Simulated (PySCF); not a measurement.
Property card for `C[CH2][Ga](<-[C-]#[O+])([CH2]C)[CH2]C` (Ga(CO)Et3)

Ga(CO)Et3, C₇H₁₅GaO.
Cartesian coordinates in Å at the PBE0-D3(BJ)/def2-SVP level; atoms count from 1:
```
atom  x, y, z in Å
Ga1   -0.0218   -0.1982   -0.4143
C2     0.0583   -0.0631    1.8760
O3    -0.0427   -0.0139    2.9959
C4     1.9331   -0.0879   -0.8183
C5     2.8783   -0.1863    0.3766
H6     2.1186    0.8532   -1.3641
H7     2.1576   -0.8983   -1.5338
H8     3.9414   -0.1709    0.0800
H9     2.7384    0.6511    1.0815
H10    2.7251   -1.1171    0.9494
C11   -1.1461    1.4468   -0.5951
C12   -0.4724    2.7414   -0.1525
H13   -2.1039    1.3027   -0.0656
H14   -1.4174    1.5098   -1.6651
H15   -1.0969    3.6327   -0.3356
H16   -0.2389    2.7378    0.9265
H17    0.4832    2.9051   -0.6770
C18   -0.9293   -1.9808   -0.4290
C19   -2.3334   -2.0108    0.1649
H20   -0.2790   -2.7252    0.0625
H21   -0.9612   -2.2877   -1.4906
H22   -2.8073   -3.0047    0.0903
H23   -2.3370   -1.7405    1.2352
H24   -3.0045   -1.2958   -0.3380
```

From PBE0-D3(BJ)/def2-SVP geometry optimisation, gas phase (PySCF):

| Property | Result |
| --- | --- |
| Point group | C1 |
| Rotational constants A, B, C | 1.070, 0.896, 0.859 GHz |

From PBE0/def2-SVPD ground state and vertical TDDFT (core frozen in the response) (PySCF):

| Quantity | Value |
| --- | --- |
| Dipole moment | 1.01 D |
| HOMO energy | -6.73 eV |
| LUMO energy | -1.77 eV |
| HOMO–LUMO gap | 4.96 eV |
| Lowest singlet excitation | 3.81 eV (325 nm, f = 0.002) |
| Strongest line among the 15 lowest singlet transitions | S4 at 4.09 eV (303 nm, f = 0.050) |
| Lowest triplet excitation (Tamm–Dancoff) | 3.65 eV |
| Static isotropic polarisability | 118.7 au |
| Electronic spatial extent ⟨r²⟩ about the centre of nuclear charge | 1868 bohr² |

B3LYP/pcSseg-1 (pcSseg-2 on Ga) ground state and GIAO shieldings, non-relativistic (PySCF):

| Item | Value |
| --- | --- |
| 13C chemical shifts (computed TMS as zero) by class | 194.4 (C2), 16.2 (C5/C12/C19), 4.8 (C4/C11/C18) ppm |
| 1H chemical shifts (computed TMS as zero) by class | 1.25 (H8/H9/H10/H15/H16/H17/H22/H23/H24), 0.39 (H6/H7/H13/H14/H20/H21) ppm |
| Isotropic shieldings of nuclei other than C and H, by class | -89 (O3), 1279 (Ga1) ppm |

**PBE/pcJ-1 Ga:pcSseg-1 indirect spin-spin coupling, non-relativistic, gas phase; spin–dipole term left out (PySCF)**

| Quantity | Value |
| --- | --- |
| Largest of the computed one-bond spin–spin couplings (means over like bonds) | 13C–1H +119.3 (C5–H8 and 8 like it), 13C–1H +117.6 (C4–H6 and 5 like it) Hz |

Monoisotopic mass (most abundant isotopes): 184.0379 u.

The largest Löwdin shares of the LUMO are 0.52 on C2 and 0.34 on O3. No computed singlet falls in the visible range (750 to 380 nm, 1.65 to 3.26 eV); S1 lies 0.55 eV above its blue end. A dipole of 1.01 D is allowed in C1, and pure rotational transitions are dipole-allowed. The dipole matches unit charges of opposite sign 0.21 Å apart (1 e·Å = 4.8032 D). The polarisability is 17.60 Å³ as a volume (1 au = 0.148185 Å³), or 1.24 au for each of the 96 electrons. The vertical singlet–triplet gap S1 − T1 is 0.16 eV (TDDFT singlet less Tamm–Dancoff triplet). The 15 singlets span 3.81 to 6.66 eV, and their oscillator strengths add up to 0.17.

The calculation is non-relativistic and has no spin–orbit coupling, an omission that weighs most on gallium. Atoms bound to Ga lack the heavy atom's spin–orbit term in their shielding, so their NMR values are less reliable. NMR classes are plain means over equivalent atoms (diastereotopic ones count apart unless rotation or inversion swaps them), as if these changed places fast; in this geometry the members of some classes differ.

One conformer stands for the species.

Wall times with 24 atoms in the input: B3LYP/pcSseg-1 Ga:pcSseg-2 NMR shielding, 53 s; PBE/pcJ-1 Ga:pcSseg-1 indirect spin-spin coupling, 93 s; TDDFT PBE0/def2-SVPD, 1.8 min; PBE0-D3(BJ)/def2-SVP geometry optimisation, 5.5 min. They ran on 2 threads of Intel Xeon Platinum 8259CL. Each time covers all that its run computed. The hosts were shared with other jobs, which can slow a run.
